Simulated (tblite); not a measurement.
Species: C₆H₉ClS.
SMILES with atom numbers: `[CH3:1][C@@H:2]1[CH2:3][CH2:4][C:5](=[S:6])[C@H:7]1[Cl:8]` (hydrogens: H9, H10, H11 on C1; H12 on C2; H13, H14 on C3; H15, H16 on C4; H17 on C7)

Computed with GFN2-xTB (tblite), gas phase: Langevin dynamics at 300 K from the optimised GFN2-xTB geometry, time step 0.5 fs, friction 0.01 fs⁻¹, 2000 steps.

Start geometry:
```
atom  x, y, z in Å
C1     -1.476    0.374    1.020
C2     -0.775    0.430   -0.335
C3     -0.331   -0.960   -0.816
C4      1.008   -1.209   -0.115
C5      1.529    0.145    0.243
S6      2.908    0.458    1.027
C7      0.549    1.180   -0.210
Cl8     1.103    1.734   -1.836
H9     -0.829   -0.067    1.774
H10    -1.752    1.373    1.349
H11    -2.382   -0.223    0.947
H12    -1.433    0.911   -1.061
H13    -0.187   -0.940   -1.897
H14    -1.069   -1.724   -0.581
H15     1.723   -1.747   -0.739
H16     0.887   -1.795    0.799
H17     0.521    2.069    0.420
```

The statistics below take the 31 frames saved every 25 fs from 250 to 1000 fs; their kinetic temperature (all 3N coordinates) averages 282 K.

Q: Give the mean, spread and extremes of the bond lengths.

A: 
```
  bond  start (Å)  mean (Å)  standard deviation (Å)  shortest (Å)  longest (Å)
 C1–C2      1.527     1.525                   0.032         1.466        1.592
 C2–C3      1.536     1.552                   0.042         1.470        1.629
 C3–C4      1.532     1.537                   0.034         1.459        1.610
 C4–C5      1.495     1.500                   0.032         1.443        1.565
 C5=S6      1.617     1.617                   0.024         1.543        1.647
 C5–C7      1.496     1.498                   0.032         1.439        1.567
C7–Cl8      1.805     1.810                   0.050         1.720        1.918
 C2–C7      1.527     1.532                   0.032         1.462        1.595
 C1–H9      1.087     1.089                   0.028         1.038        1.140
C1–H10      1.087     1.091                   0.033         1.032        1.157
C1–H11      1.087     1.091                   0.030         1.043        1.142
C2–H12      1.092     1.092                   0.017         1.056        1.124
C3–H13      1.090     1.097                   0.040         1.010        1.175
C3–H14      1.088     1.093                   0.029         1.033        1.158
C4–H15      1.091     1.100                   0.032         1.037        1.169
C4–H16      1.093     1.091                   0.037         1.031        1.155
C7–H17      1.089     1.095                   0.025         1.049        1.140
```

Q: Give the same statistics for bond angles, one of each kind among heavy atoms.

A: 
```csv
angle,start (°),mean (°),standard deviation (°),smallest (°),largest (°)
C1–C2–C3,112.2,112.5,3.4,107.0,122.1
C1–C2–C7,110.1,110.3,3.3,101.0,118.2
C3–C2–C7,102.7,103.0,2.7,97.3,109.7
C2–C3–C4,104.8,105.3,3.2,97.7,110.7
C3–C4–C5,105.5,105.6,2.9,98.5,111.8
C4–C5–S6,126.1,125.9,3.4,114.7,132.1
C4–C5–C7,109.0,108.3,2.3,104.6,115.1
S6–C5–C7,124.9,125.4,3.2,120.0,133.6
C5–C7–Cl8,106.5,107.0,3.6,99.4,115.7
C2–C7–C5,104.7,104.6,3.4,97.5,111.5
C2–C7–Cl8,110.1,110.8,3.1,105.1,117.4
```

Q: How far does each atom move about its mean position (frames aligned on the start, all atoms weighted alike), and what rms force does it feel?

A: 
```json
{"atom": "C1", "rms displacement (Å)": "0.12", "rms force (eV/Å)": "1.93"}
{"atom": "C2", "rms displacement (Å)": "0.06", "rms force (eV/Å)": "1.63"}
{"atom": "C3", "rms displacement (Å)": "0.10", "rms force (eV/Å)": "2.17"}
{"atom": "C4", "rms displacement (Å)": "0.12", "rms force (eV/Å)": "2.10"}
{"atom": "C5", "rms displacement (Å)": "0.12", "rms force (eV/Å)": "1.63"}
{"atom": "S6", "rms displacement (Å)": "0.43", "rms force (eV/Å)": "1.10"}
{"atom": "C7", "rms displacement (Å)": "0.10", "rms force (eV/Å)": "1.80"}
{"atom": "Cl8", "rms displacement (Å)": "0.26", "rms force (eV/Å)": "0.74"}
{"atom": "H9", "rms displacement (Å)": "0.23", "rms force (eV/Å)": "1.02"}
{"atom": "H10", "rms displacement (Å)": "0.25", "rms force (eV/Å)": "1.10"}
{"atom": "H11", "rms displacement (Å)": "0.18", "rms force (eV/Å)": "1.03"}
{"atom": "H12", "rms displacement (Å)": "0.13", "rms force (eV/Å)": "0.65"}
{"atom": "H13", "rms displacement (Å)": "0.24", "rms force (eV/Å)": "1.33"}
{"atom": "H14", "rms displacement (Å)": "0.28", "rms force (eV/Å)": "1.07"}
{"atom": "H15", "rms displacement (Å)": "0.31", "rms force (eV/Å)": "1.08"}
{"atom": "H16", "rms displacement (Å)": "0.33", "rms force (eV/Å)": "1.24"}
{"atom": "H17", "rms displacement (Å)": "0.20", "rms force (eV/Å)": "0.88"}
```

The displacements run from 0.06 to 0.43 Å, the largest at S6.

The run is classical and short, so these are rough statistics of one trajectory.

The cost below is that of the whole dynamics run. Time: 18 s of wall time; peak memory 0.18 GiB. Hardware: Intel Xeon Platinum 8488C, one thread (shared host).
